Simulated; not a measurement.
A set of 12 reactions (ligand exchange), with CCSD(T)/CBS values in kJ/mol:

```csv
reaction,ΔE
`[CH3][In]([Cl])[C]#N` + HBr → `[CH3][In]([Cl])[Br]` + `C#N`,-102.2
`[SiH3][In]([Cl])[Cl]` + `O[SiH3]` → `[SiH3][O][In]([Cl])[Cl]` + SiH₄,9.7
`C[BH][AlH2]` + `[F][Al]([F])[SH]` → `[F][Al]([F])[S][AlH2]` + `BC`,-184.1
`NB(O)CF` + CH₃NH₂ → `CNB(N)O` + `CF`,-79.8
`C[SiH2][AlH][O][SiH3]` + `NB(N)O` → `NB(N)O[SiH3]` + `C[SiH2][AlH][OH]`,12.5
`[BH2][GeH2][O]C` + H–F → `[BH2][GeH2][F]` + CH₃OH,-26.6
`C[SiH]([SiH3])C=S` + H₂Se → `C[SiH]([SiH3])[SeH]` + `C=S`,-61.8
`N[SiH]([SiH3])BF` + H₂S → `N[SiH]([SiH3])S` + `BF`,-93.5
`[OH][In]([OH])[O][SiH3]` + `[OH][In]([F])[SH]` → `[F][In]([SH])[O][SiH3]` + `[OH][In]([OH])[OH]`,1.0
`C=C[SiH](Cl)N[SiH2]Cl` + `[OH][GeH3]` → `Cl[SiH2][O][GeH3]` + `C=C[SiH](N)Cl`,-56.2
`FC#C[SiH3]` + `BCO` → `BCO[SiH3]` + `C#CF`,-41.7
`O[SiH2][SiH2][SnH3]` + `FCS` → `FC[S][SnH3]` + `O[SiH2][SiH3]`,-20.1
```

Program: an electronic-structure code. Geometries: PBE0-D4/def2-TZVP. ΔE: electronic, gas phase. CCSD(T)/CBS adds triple-zeta CCSD(T) − MP2 to the extrapolated MP2 energy (def2 sets, frozen cores). This one scheme is used for every species. DFT in def2-TZVPP. def2 core potentials past Kr. For Br, Ge, In, Se, Sn outer-core shells are correlated without core-valence functions, which leaves a few kJ/mol of doubt a bond. Scalar relativity is left out up to krypton. One conformer a species, not always the lowest. Close contacts that the SMILES don't draw, and that count in the energies: Al···F 1.99 Å in `[F][Al]([F])[S][AlH2]`; O···B 1.68 Å in `BCO`.

Task: Give the mean, mean absolute and largest difference (level minus CCSD(T)/CBS, kJ/mol) for: PBE-D4, r2SCAN-D4, PBE0-D4, B2PLYP, HF/def2-TZVPP, MP2/def2-TZVPP, SCS-MP2/def2-TZVPP, CCSD/def2-TZVPP, CCSD(T)/def2-TZVPP, HF/def2-QZVPP, MP2/def2-QZVPP, SCS-MP2/def2-QZVPP, HF/CBS(def2), MP2/CBS(def2). (An estimate is asked.)

Result: Computed: 
| level | mean | mean absolute | largest |
| --- | --- | --- | --- |
| PBE-D4 | 7.2 | 8.6 | 22.0 |
| r2SCAN-D4 | 1.5 | 4.2 | 10.8 |
| PBE0-D4 | 4.3 | 5.5 | 20.3 |
| B2PLYP | -0.7 | 2.7 | -9.5 |
| HF/def2-TZVPP | -9.3 | 11.3 | -40.3 |
| MP2/def2-TZVPP | -0.5 | 3.5 | -9.1 |
| SCS-MP2/def2-TZVPP | -1.4 | 2.9 | 6.9 |
| CCSD/def2-TZVPP | 1.0 | 2.7 | 7.8 |
| CCSD(T)/def2-TZVPP | 2.0 | 2.3 | 9.3 |
| HF/def2-QZVPP | -9.9 | 12.0 | -42.3 |
| MP2/def2-QZVPP | -1.8 | 3.2 | -11.3 |
| SCS-MP2/def2-QZVPP | -2.7 | 3.2 | -7.5 |
| HF/CBS(def2) | -10.0 | 12.1 | -42.6 |
| MP2/CBS(def2) | -2.5 | 4.0 | -12.7 |

The largest T1 diagnostic in the set is 0.017, for `[OH][In]([OH])[OH]` (customary mark 0.02).

CCSD(T)/CBS is a level of theory with its own doubt, and the functionals carry their triple-zeta basis error, so these figures describe this set and don't rank the functionals.

Wall-clock times of runs on species here (2 to 14 atoms): PBE-D4/def2-TZVPP single point (48 runs), 0.2 to 7.5 s each on 2 to 4 threads, plus one NVIDIA H100 GPU for one of the runs; r2SCAN-D4/def2-TZVPP single point (48 runs), 0.45 to 16 s each on 2 to 4 threads, plus one NVIDIA H100 GPU for one of the runs; PBE0-D4/def2-TZVP relaxation (48 runs), 0.6 s to 5.7 min each on 2 to 4 threads, plus one NVIDIA H100 GPU for 3 of the runs; PBE0-D4/def2-TZVP vibrational analysis (38 runs), 1.2 s to 7.6 min each on 2 to 4 threads, plus one NVIDIA H100 GPU for one of the runs. They ran on various AMD EPYC, Arm Neoverse and Intel Xeon processors (where recorded). Some hosts and some GPUs were shared with other jobs. The program was a development build.
